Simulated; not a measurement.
`CC1CCCS1` + `[F][AlH][SeH]` → `C[Se][AlH][F]` + `C1CCSC1` at 400 K and 1 bar (substitution at a C–C bond).

Calculated with an electronic-structure code (gas phase, PBE0-D4/def2-TZVP geometries, no zero-point term in ΔE). CCSD(T)/CBS adds triple-zeta CCSD(T) − MP2 to the extrapolated MP2 energy (def2 sets, frozen cores). For Se outer-core shells are correlated without core-valence functions, which leaves a few kJ/mol of doubt a bond. Scalar relativity is left out up to krypton. One conformer a species, not always the lowest.

| species | CCSD(T)/CBS energy (Eh) | H − E (kJ/mol) | S (J/(mol·K)) |
| --- | --- | --- | --- |
| `CC1CCCS1` | -594.07306 | 405.7 | 371.4 |
| `[F][AlH][SeH]` | -2743.83001 | 69.4 | 328.0 |
| `C[Se][AlH][F]` | -2783.08628 | 155.5 | 377.6 |
| `C1CCSC1` | -554.80871 | 325.8 | 329.3 |

H − E and S are ideal-gas, rigid-rotor, harmonic terms from PBE0-D4/def2-TZVP, for one conformer and one mirror image of each species. 1 Eh = 2625.50 kJ/mol, R = 8.31446 J/(mol·K).

Task: By hand: ΔE, ΔH, ΔS and ΔG.

Result: ΔE = (-2783.08628) + (-554.80871) − (-594.07306) − (-2743.83001) = 0.00808 Eh = 21.2 kJ/mol. Δ(H − E) = 155.5 + 325.8 − 405.7 − 69.4 = 6.2, so ΔH = 27.4 kJ/mol. ΔS = 377.6 + 329.3 − 371.4 − 328.0 = 7.5 J/(mol·K). ΔG = 27.4 − 400 × (7.5)/1000 = 24.4 kJ/mol.

Task: By hand: the equilibrium constant, and the temperature at which ΔG would vanish if ΔH and ΔS stayed fixed.

Result: log₁₀ K = −ΔG/(RT ln 10) = -3.2. ΔG = 0 at ΔH/ΔS = 3653 K, far beyond where these terms or the molecules hold.

The number of gas molecules stays the same, so ΔS is small and ΔH decides. A doubt of 5 kJ/mol in ΔE shifts log₁₀ K by 0.7 here. Other conformers and mirror images would add mixing entropy, several J/(mol·K) or more a flexible species. These are equilibria of isolated gas molecules and say nothing of rates. Largest T1 diagnostic: 0.011 (customary marks: 0.02 for closed shells, 0.045 for open ones).

Wall times of runs on species here (5 to 16 atoms): PBE0-D4/def2-TZVP relaxation (4 runs), 11 to 22 s each on 2 to 4 threads, plus one NVIDIA H100 GPU for one of the runs; PBE0-D4/def2-TZVP vibrational analysis (4 runs), 35 s to 3.5 min each on 2 to 4 threads, plus one NVIDIA H100 GPU for one of the runs. They ran on AMD EPYC 7R13 or Arm Neoverse V2 (where recorded). Some hosts and some GPUs were shared, so the times are rough. The program was a development build.
